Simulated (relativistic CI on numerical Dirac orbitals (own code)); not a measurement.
Sg68+: computed level list

Calculated at this level of theory: Dirac-Coulomb-Breit CI, separate exchange-only KLI orbitals for each configuration, QED by a radiative potential, unscaled Slater integrals (own radial code, finite nucleus).

Configurations in the expansion (outside the closed core [Ar] 3d10): 4s2 4p6 4d2, 4s2 4p6 4d 4f, 4s2 4p5 4d3, 4s2 4p5 4d2 4f, 4s 4p6 4d3, 4s 4p6 4d2 4f, 4s2 4p6 4f 5s, 4s2 4p6 4d 5s, 4s2 4p6 4d 5p, 4s2 4p6 4f2, 4s2 4p5 4f3, 4s 4p6 4f3, 4s2 4p6 4f 5p, 4s2 4p5 4f2 5p, 4s 4p6 4f2 5p. Double excitations out of closed p, d and f shells are left out; levels of such configurations are missing from the list, as are those of other unlisted configurations, and high levels can miss mixing partners.

The lowest level is 4s2 4p6 4d2 3F_2, with 70 % of that term; Hund's rules for 4s2 4p6 4d2 give 3F with J = 2, in agreement.

| No. | Configuration | Term | J | E (10³ cm⁻¹) | % | Landé g | Lifetime (s) |
| --- | --- | --- | --- | --- | --- | --- | --- |
| 1 | 4s2 4p6 4d2 | 3F | 2 | 0.0 | 70 | 0.775 |  |
| 2 | 4s2 4p6 4d2 | 3P | 0 | 127.1 | 64 |  | 7.97e-02 |
| 3 | 4s2 4p6 4d2 | 3F | 3 | 972.3 | 100 | 1.072 | 6.17e-08 |
| 4 | 4s2 4p6 4d2 | 3P | 2 | 1025.9 | 50 | 1.161 | 1.35e-07 |
| 5 | 4s2 4p6 4d2 | 3P | 1 | 1048.2 | 100 | 1.490 | 1.00e-07 |
| 6 | 4s2 4p6 4d2 | 1G | 4 | 1048.8 | 76 | 1.047 | 4.40e-05 |
| 7 | 4s2 4p6 4d2 | 3F | 4 | 1987.6 | 76 | 1.180 | 4.79e-08 |
| 8 | 4s2 4p6 4d2 | 1D | 2 | 2033.4 | 48 | 1.195 | 4.65e-08 |
| 9 | 4s2 4p6 4d2 | 1S | 0 | 2162.6 | 64 |  | 3.82e-08 |
| 10 | 4p5 4d3(2D) | 3D° | 2 | 2304.4 | 28 | 1.077 | 3.17e-11 |
| 11 | 4p5 4d3(2D) | 3P° | 1 | 2346.7 | 24 | 1.033 | 1.83e-11 |
| 12 | 4p5 4d3(2D) | 3P° | 0 | 2353.4 | 51 |  | 1.43e-08 |
| 13 | 4p5 4d3(2D) | 3F° | 3 | 2369.3 | 26 | 1.057 | 6.47e-11 |
| 14 | 4p5 4d3(4F) | 5F° | 3 | 3213.8 | 37 | 1.258 | 4.78e-11 |
| 15 | 4p5 4d3(4P) | 5S° | 2 | 3250.3 | 24 | 1.460 | 4.63e-11 |
| 16 | 4p5 4d3(4F) | 5G° | 4 | 3252.6 | 31 | 1.178 | 8.79e-11 |
| 17 | 4p5 4d3(4F) | 5D° | 2 | 3287.0 | 38 | 1.129 | 1.85e-11 |
| 18 | 4p5 4d3(4F) | 5D° | 1 | 3289.1 | 40 | 1.014 | 3.20e-11 |
| 19 | 4p5 4d3(2F) | 3G° | 5 | 3302.7 | 34 | 1.129 | 4.21e-11 |
| 20 | 4p5 4d3(4F) | 5D° | 0 | 3304.8 | 41 |  | 3.11e-11 |
| 21 | 4p5 4d3(2G) | 3H° | 6 | 3307.0 | 42 | 1.097 | 6.98e-03 |
| 22 | 4p5 4d3(2G) | 3F° | 4 | 3307.8 | 28 | 1.065 | 4.66e-11 |
| 23 | 4p5 4d3(4F) | 3G° | 3 | 3308.6 | 43 | 1.033 | 3.50e-11 |
| 24 | 4p5 4d3(4F) | 3G° | 4 | 3353.3 | 34 | 1.087 | 8.51e-11 |
| 25 | 4p5 4d3(4P) | 3D° | 2 | 3362.0 | 33 | 1.201 | 3.85e-11 |
| 26 | 4p5 4d3(2P) | 3S° | 1 | 3363.4 | 32 | 1.604 | 1.80e-11 |
| 27 | 4p5 4d3(4F) | 3G° | 3 | 3376.2 | 27 | 1.123 | 2.35e-11 |
| 28 | 4p5 4d3(2G) | 1H° | 5 | 3408.5 | 32 | 1.061 | 9.54e-11 |
| 29 | 4p5 4d3(2H) | 3G° | 3 | 3434.1 | 40 | 0.852 | 1.48e-12 |
| 30 | 4p5 4d3(2D) | 3F° | 4 | 3461.7 | 44 | 1.189 | 1.23e-10 |
| 31 | 4p5 4d3(2G) | 3F° | 2 | 3475.5 | 25 | 1.025 | 1.91e-12 |
| 32 | 4p5 4d3(2D) | 3P° | 2 | 3497.5 | 21 | 1.023 | 2.00e-12 |
| 33 | 4p5 4d3(2D) | 3D° | 3 | 3549.7 | 46 | 1.225 | 5.92e-11 |
| 34 | 4p5 4d3(2F) | 3D° | 1 | 3596.9 | 26 | 0.909 | 1.11e-12 |
| 35 | 4p5 4d3(4P) | 3D° | 1 | 3612.6 | 42 | 0.757 | 2.56e-13 |
| 36 | 4s2 4p6 4d 4f | 3H° | 4 | 3644.5 | 82 | 0.829 | 1.29e-10 |
| 37 | 4s2 4p6 4d 4f | 3F° | 2 | 3839.1 | 35 | 0.816 | 1.95e-13 |
| 38 | 4s2 4p6 4d 4f | 3G° | 4 | 3985.6 | 37 | 1.073 | 3.69e-12 |
| 39 | 4s2 4p6 4d 4f | 3G° | 3 | 3997.8 | 46 | 0.885 | 1.53e-13 |
| 40 | 4s2 4p6 4d 4f | 3D° | 3 | 4027.5 | 29 | 1.105 | 4.11e-13 |
| 41 | 4s2 4p6 4d 4f | 3H° | 5 | 4048.2 | 55 | 1.043 | 4.78e-12 |
| 42 | 4s2 4p6 4d 4f | 3D° | 1 | 4059.1 | 28 | 0.933 | 1.38e-13 |
| 43 | 4s2 4p6 4d 4f | 3P° | 2 | 4063.9 | 43 | 1.336 | 4.41e-12 |
| 44 | 4p5 4d3(4F) | 5F° | 4 | 4193.7 | 31 | 1.257 | 9.63e-11 |
| 45 | 4p5 4d3(4F) | 5G° | 5 | 4231.2 | 47 | 1.221 | 3.19e-11 |

Energies count from the lowest computed level; ° marks odd parity; lifetimes are radiative, by E1, M1, E2, M2, E3 decay to levels of this space only. Percentages are summed over parent terms; the parents shown are those of the largest component, closed shells are left out there.

The mean weight of the leading LS term, summed over parents, in these 45 levels is 44 %, and that of the leading jj configuration (from the same eigenvectors) 92 %, so jj coupling describes them better and the LS labels are nominal.

At this charge energies of transitions that change n are usually good to better than 1 %, and those within a shell (Δn = 0) to a few per cent.

LS names give the leading component of a level, which can be under half, so a name can repeat, a term be missing and a line seem to break the LS rules.

The run behind this took 1.1 s (wall time) on one thread of Arm Neoverse V2. The host was shared, so the time is rough.
